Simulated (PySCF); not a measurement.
Delta-SCF ions had no search for a lower state. Excitations are Tamm–Dancoff values on a coarser integration grid. The basis has no diffuse functions, so Rydberg states are missing or too high.

Cartesian coordinates (Å):
SMILES: O=C[C@]12CC[C@H](CC1)C2
```xyz
21

O      2.8113    -1.5588    -0.0428
C      2.2679    -0.5241    -0.3222
C      0.8280    -0.2041    -0.0545
C      0.6085     1.1607     0.6322
C     -0.8755     1.4855     0.3066
C     -1.3218     0.2823    -0.5404
C     -1.4331    -0.9511     0.3725
C      0.0460    -1.2768     0.7161
C     -0.0401    -0.0307    -1.3245
H      2.8359     0.2960    -0.8377
H      1.2866     1.9201     0.2121
H      0.8126     1.1026     1.7108
H     -1.4905     1.6017     1.2107
H     -0.9596     2.4204    -0.2663
H     -2.2188     0.4731    -1.1454
H     -2.0449    -0.7467     1.2632
H     -1.9083    -1.7870    -0.1616
H      0.2600    -1.2324     1.7935
H      0.3445    -2.2763     0.3721
H     -0.1040    -0.9507    -1.9247
H      0.2951     0.7963    -1.9694
```
Charge 0, multiplicity 1.

**Question.** Predict the T1 excitation (TDA), vertical ionisation energy (Delta-SCF) and S1 excitation (TDA) from TPSSh-D3(BJ)/def2-TZVP // CAM-B3LYP-D3(BJ)/def2-SVP (PySCF 2.14.0).

**Answer.** 
```yaml
T1 excitation (TDA): 3.72 eV
vertical ionisation energy (Delta-SCF): 9.11 eV
S1 excitation (TDA): 4.38 eV
```
